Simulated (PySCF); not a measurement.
## Fr⁷⁰⁺: ionisation energy

Fr⁷⁰⁺ [Ne] 3s2 3p5 [3p1/2^2 3p3/2^3, M_J = 3/2] → Fr⁷¹⁺ [Ne] 3s2 3p4 [3p1/2^2 3p3/2^2, M_J = 2], as a difference of total energies. All numbers are calculated (PySCF 2.14, the two-component X2C-1e Hamiltonian, in an uncontracted even-tempered set (17 s from 25 bohr⁻², ratio 2.4; 15 p from 33 bohr⁻², ratio 2.4; 4 d from 120 bohr⁻², ratio 2.6; 4 f from 170 bohr⁻², ratio 2.6)). Correlated levels: 1s2 frozen; the 50 highest virtual spinors dropped. "Screened" scales the spin-orbit matrix elements by Boettger's factors to mimic the two-electron term; Breit and QED terms are absent.

| method | ionisation energy (eV) |
| --- | --- |
| GHF (spin-free) | 8860.4 |
| GMP2 (spin-free) | 8861.7 |
| GHF (screened spin-orbit) | 8648.7 |
| GMP2 (screened spin-orbit) | 8649.9 |

Breit and QED terms and the two-electron picture change are absent.

The spin-free rows relax to the high-spin LS determinant and lack the spin-orbit shift.

The labels give the starting determinants; with spin-orbit coupling the two ends relaxed to ⟨J²⟩ = 3.75, ⟨L²⟩ = 2.10, ⟨S²⟩ = 0.85 and ⟨J²⟩ = 6.00, ⟨L²⟩ = 3.37, ⟨S²⟩ = 1.43.

For comparison: 8640 ± 60 eV (theoretical estimate listed by NIST; NIST Atomic Spectra Database, ionization energies).
